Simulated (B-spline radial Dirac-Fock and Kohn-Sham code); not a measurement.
The computed values come from a radial atomic solver: Dirac-Fock energy differences between relaxed states, corrected for Breit and QED terms. Free neutral atoms.

Question: Order these X-ray lines by photon energy, lowest first.
A. Ir Kβ3
B. Ac Kβ2''
C. Re Kα2
D. Bk Kα2
E. Ra Kα1
F. Os Kα1

Answer: C (59713.2 eV), F (62995.0 eV), A (73194.2 eV), E (88464.4 eV), B (105630.5 eV), D (107179.0 eV).
